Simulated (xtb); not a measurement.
C$_{2}$H$_{2}$N$_{3}$, charge -1, singlet, at a GFN2-xTB geometry (a state made from the parent by changing its charge); xtb 6.7.1 with GFN1-xTB.

The xtb input:
```
$ xtb mol.xyz --gfn 1 --chrg -1 --hess --json

# file mol.xyz
7

C      1.03122527     0.26943619    -0.15666116
N      0.07689921     1.17287628     0.12394473
C     -0.98983936     0.36178684     0.22336621
N     -0.72726811    -0.91718413     0.02493251
N      0.60301301    -0.97797007    -0.22520459
H      2.06709405     0.54175000    -0.31383194
H     -1.98391828     0.72685719     0.44789311
```

Output, abridged:

```
   ID    Z sym.   atoms
    1    6 C      1, 3
    2    7 N      2, 4, 5
    3    1 H      6, 7

           -------------------------------------------------
          |                Calculation Setup                |
           -------------------------------------------------

           -------------------------------------------------
          |                 G F N 1 - x T B                 |
           -------------------------------------------------

          ...................................................
          :                      SETUP                      :
          :.................................................:
          :  # basis functions                  24          :
          :  # atomic orbitals                  24          :
          :  # shells                           14          :
          :  # electrons                        26          :
          :  # halogen bonds                     0          :
          :  max. iterations                   250          :
          :  Hamiltonian                  GFN1-xTB          :
          :  restarted?                      false          :
          :  GBSA solvation                  false          :
          :  PC potential                    false          :
          :  electronic temp.          300.0000000     K    :
          :  accuracy                    1.0000000          :
          :  -> integral cutoff          0.2500000E+02      :
          :  -> integral neglect         0.1000000E-07      :
          :  -> SCF convergence          0.1000000E-05 Eh   :
          :  -> wf. convergence          0.2000000E-04 e    :
          :  Broyden damping             0.4000000          :
          :  net charge                         -1          :
          :  unpaired electrons                  0          :
          ...................................................

 iter      E             dE          RMSdq      gap      omega  full diag
   1    -15.1932841 -0.151933E+02  0.886E+00    5.15       0.0  T
   2    -15.2052954 -0.120113E-01  0.538E+00    5.30       1.0  T
   3    -15.2034252  0.187020E-02  0.816E-01    5.17       1.0  T
   4    -15.2062412 -0.281596E-02  0.138E-01    5.25       1.0  T
   5    -15.2063410 -0.997471E-04  0.306E-02    5.24       1.2  T
   6    -15.2063454 -0.446093E-05  0.900E-04    5.24      42.0  T
   7    -15.2063454 -0.350783E-08  0.104E-04    5.24     362.1  T
   8    -15.2063454 -0.114664E-10  0.115E-05    5.24    3290.8  T

   *** convergence criteria satisfied after 8 iterations ***

         :::::::::::::::::::::::::::::::::::::::::::::::::::::
         ::                     SUMMARY                     ::
         :::::::::::::::::::::::::::::::::::::::::::::::::::::
         :: total energy             -15.061136318157 Eh    ::
         :: gradient norm              0.018283863479 Eh/a0 ::
         :: HOMO-LUMO gap              5.244119641397 eV    ::
         ::.................................................::
         :: SCC energy               -15.206345416417 Eh    ::
         :: -> electrostatic           0.171221334460 Eh    ::
         :: repulsion energy           0.147144312312 Eh    ::
         :: dispersion energy         -0.001935214051 Eh    ::
         :: halogen bond corr.         0.000000000000 Eh    ::
         :: add. restraining           0.000000000000 Eh    ::
         :: total charge              -1.000000000000 e     ::
         :::::::::::::::::::::::::::::::::::::::::::::::::::::

           -------------------------------------------------
          |                Numerical Hessian                |
           -------------------------------------------------
step length          :   0.00500
SCC accuracy         :   0.30000
Hessian scale factor :   1.00000
frozen atoms in %    :   0.00000    0
RMS gradient         :   0.01828 !! INCOMPLETELY OPTIMIZED GEOMETRY !!
estimated CPU  time      0.00 min

writing file <hessian>.

 projected vibrational frequencies (cm⁻¹)
[...]
  17:  1.88  18: 26.86  19:200.77  20:165.62  21: 10.45
 Raman intensities (Ä⁴*amu⁻¹)
   1:  0.00   2:  0.00   3:  0.00   4:  0.00   5:  0.00   6:  0.00   7:  0.00   8:  0.00
   9:  0.00  10:  0.00  11:  0.00  12:  0.00  13:  0.00  14:  0.00  15:  0.00  16:  0.00
  17:  0.00  18:  0.00  19:  0.00  20:  0.00  21:  0.00
 output can be read by thermo (or use thermo option).
 writing <g98.out> molden fake output.
Molecule has the following symmetry elements: (C2) 2*(sigma)
It seems to be the C2v point group
 recommended (thermochemical) frequency scaling factor: 1.0
           -------------------------------------------------
          |             Thermodynamic Functions             |
           -------------------------------------------------

c2v symmetry found (for desy threshold:  0.10E+00) used in thermo

          ...................................................
          :                      SETUP                      :
          :.................................................:
          :  # frequencies                          15      :
          :  # imaginary freq.                       0      :
          :  linear?                             false      :
          :  only rotor calc.                    false      :
          :  symmetry                              c2v      :
          :  rotational number                       2      :
          :  scaling factor                  1.0000000      :
          :  rotor cutoff                   50.0000000 cm⁻¹ :
          :  imag. cutoff                  -20.0000000 cm⁻¹ :
          :.................................................:

    mode    ω/cm⁻¹     T·S(HO)/kcal·mol⁻¹    T·S(FR)/kcal·mol⁻¹   T·S(vib)
   ------------------------------------------------------------------------
   ------------------------------------------------------------------------

   temp. (K)  partition function   enthalpy   heat capacity  entropy
                                   cal/mol     cal/K/mol   cal/K/mol   J/K/mol
 298.15  VIB   1.21                  413.370      5.499      1.760
         ROT  0.177E+05              888.752      2.981     22.424
         INT  0.214E+05             1302.122      8.480     24.183
         TR   0.543E+27             1481.254      4.968     38.553
         TOT                        2783.3759    13.4478    62.7369   262.4910

       T/K    H(0)-H(T)+PV         H(T)/Eh          T*S/Eh         G(T)/Eh
   ------------------------------------------------------------------------
    298.15    0.443559E-02    0.493758E-01    0.298083E-01    0.195675E-01
   ------------------------------------------------------------------------

         :::::::::::::::::::::::::::::::::::::::::::::::::::::
         ::                  THERMODYNAMIC                  ::
         :::::::::::::::::::::::::::::::::::::::::::::::::::::
         :: total free energy         -15.041568815281 Eh   ::
         ::.................................................::
         :: total energy              -15.061136318157 Eh   ::
         :: zero point energy           0.044940219971 Eh   ::
         :: G(RRHO) w/o ZPVE           -0.025372717095 Eh   ::
         :: G(RRHO) contrib.            0.019567502876 Eh   ::
         :::::::::::::::::::::::::::::::::::::::::::::::::::::

           -------------------------------------------------
          | TOTAL ENERGY              -15.061136318157 Eh   |
          | TOTAL ENTHALPY            -15.011760506284 Eh   |
          | TOTAL FREE ENERGY         -15.041568815281 Eh   |
          | GRADIENT NORM               0.018283819219 Eh/α |
          | HOMO-LUMO GAP               5.244120550508 eV   |
           -------------------------------------------------
########################################################################
[WARNING] Runtime exception occurred
-1- hessian_numhess: Hessian on incompletely optimized geometry!
########################################################################

normal termination of xtb
```
